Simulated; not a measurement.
Consider the hydrogenolysis of the Si–C bond: `C[SiH]([SiH3])BN` + H₂ → `NB[SiH2][SiH3]` + CH₄.

Computed with an electronic-structure code on PBE0-D4/def2-TZVP structures; ΔE is electronic, products minus reactants. CBS: MP2 limit from def2 TZ/QZ plus the TZ coupled-cluster correction, frozen cores. This one scheme is used for every species. DFT in def2-TZVPP. Each species was taken in one conformer, which may not be the lowest.

`C[SiH]([SiH3])BN`:

Z-matrix (Å, degrees):
```
C
Si 1 1.886
H 1 1.092 2 110.7
H 1 1.092 2 111.3 3 120.4
H 1 1.093 2 110.3 3 -119.5
Si 2 2.345 1 109.4 3 -177.3
B 2 2.015 1 113.1 3 62.2
H 2 1.499 1 109.2 3 -61.7
H 6 1.491 2 111.8 1 55.6
H 6 1.490 2 111.0 1 176.1
H 6 1.491 2 110.8 1 -64.3
N 7 1.387 2 121.5 1 -137.9
H 7 1.201 2 121.2 1 44.0
H 12 1.007 7 123.2 2 -177.7
H 12 1.007 7 123.5 2 2.1
```

H₂:

```xyz
2

H    -0.196    0.277    0.156
H     0.196   -0.277   -0.156
```

`NB[SiH2][SiH3]`:

```xyz
12

N     0.035    2.092    1.224
B     0.229    1.465    0.004
Si    0.900   -0.432   -0.101
Si   -0.816   -1.861   -0.808
H     0.240    1.661    2.111
H    -0.323    3.029    1.309
H    -0.046    2.079   -0.989
H     1.388   -0.933    1.222
H     2.024   -0.566   -1.073
H    -1.341   -1.431   -2.133
H    -0.344   -3.268   -0.929
H    -1.944   -1.835    0.164
```

CH₄:

Z-matrix (Å, degrees):
```
C
H 1 1.090
H 1 1.090 2 109.5
H 1 1.090 2 109.5 3 -120.0
H 1 1.090 2 109.5 3 120.0
```

Task: Is it downhill or uphill in electronic energy at CCSD(T)/CBS, and by how much? (An estimate is asked.)

Result: the program gave: Downhill: ΔE = -0.34 eV.

Task: What do these levels give: PBE0-D4, B2PLYP, r2SCAN, HF/def2-TZVPP, MP2/def2-TZVPP, SCS-MP2/def2-TZVPP, CCSD/def2-TZVPP, CCSD(T)/def2-TZVPP, HF/def2-QZVPP, HF/CBS(def2), MP2/CBS(def2), CCSD/CBS(def2)? (Estimate.)

Result: Computed: PBE0-D4 -0.35, B2PLYP -0.42, r2SCAN -0.36, HF/def2-TZVPP -0.60, MP2/def2-TZVPP -0.31, SCS-MP2/def2-TZVPP -0.37, CCSD/def2-TZVPP -0.41, CCSD(T)/def2-TZVPP -0.37, HF/def2-QZVPP -0.60, HF/CBS(def2) -0.60, MP2/CBS(def2) -0.28, CCSD/CBS(def2) -0.38 eV.

Largest T1 diagnostic among the species: 0.014.

The D4 term adds +0.10 eV with B3LYP and +0.06 eV with PBE0; it sums over pairs of atoms, weighted by their polarisabilities, and B3LYP, whose exchange is more repulsive, gets the larger term. In def2-TZVPP, CCSD(T) changes the Hartree–Fock value by +0.23 eV (the triples alone add +0.04 eV) and MP2 changes it by +0.29 eV.

B3LYP here is the variant with VWN-RPA as its local correlation; programs differ in this.

Wall times of runs on species here (2 to 15 atoms): PBE0-D4/def2-TZVPP single point (4 runs), 0.05 to 4 s each on 2 to 4 threads; PBE0-D4/def2-TZVP vibrational analysis (2 runs), 0.15 to 1.7 s each on 2 threads; CCSD(T)/def2-QZVPP single point (2 runs), 0.15 to 4.8 s each on 2 threads; PBE0-D4/def2-TZVP relaxation (4 runs), 0.15 to 26 s each on 2 to 4 threads; MP2/def2-QZVPP single point (2 runs), 16 to 33 s each on 4 threads; CCSD(T)/def2-TZVPP single point (4 runs), 0.1 s to 16 min each on 2 to 4 threads. They ran on Arm Neoverse V2 or Intel Xeon Platinum 8488C (where recorded). Some hosts were shared, so the times are rough. The program was a development build.
